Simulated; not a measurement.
Sr III, 36 electrons, occupied as [Ar] 3d10 4s1.5 4p6 4d0.5 (fractional occupations, a model configuration).

All-electron calculation, Dirac Kohn-Sham, PBE, spin-unpolarised, spherical densities, finite nucleus; open shells fill j = l - 1/2 first; Fermi nuclear charge, rms radius 4.224 fm. Program: a radial shooting solver on a logarithmic mesh with Libxc functionals.

Energy parts (eV):
total: -86488.064
kinetic: 89088.363
electron-nucleus: -208123.335
Hartree: 35394.429
exchange-correlation: -2847.522

Orbitals (lengths in bohr, moments of r in powers of bohr; r(max) is where P^2 peaks; r(90%) holds 90 % of the orbital's charge):
orbital,occ.,eigenvalue (eV),r(max),r(90%),<r>
1s1/2,2,-15947.84,0.02553,0.0701,0.03916
2s1/2,2,-2173.710,0.1452,0.267,0.1722
2p1/2,2,-1979.726,0.1137,0.241,0.1475
2p3/2,4,-1911.313,0.1171,0.247,0.1517
3s1/2,2,-350.4509,0.4360,0.730,0.4918
3p1/2,2,-279.9923,0.4249,0.747,0.4912
3p3/2,4,-269.4992,0.4338,0.762,0.5016
3d3/2,4,-145.8459,0.3750,0.803,0.4956
3d5/2,6,-144.0134,0.3777,0.809,0.4993
4s1/2,1.5,-56.4867,1.186,1.96,1.343
4p1/2,2,-38.9008,1.298,2.25,1.511
4p3/2,4,-37.6842,1.324,2.30,1.542
4d3/2,0.5,-14.3109,1.837,3.71,2.355
4d5/2,0,-14.2186,1.850,3.73,2.370
5s1/2,0,-14.2205,3.159,5.01,3.486
5p1/2,0,-10.5520,3.736,5.94,4.125
5p3/2,0,-10.3810,3.795,6.02,4.184

The highest occupied level is 4d3/2 at -14.311 eV. The electron density at the nucleus is 6.094e+04 e/bohr^3.

The run behind this took 0.13 s of wall time on one thread (processor not recorded).
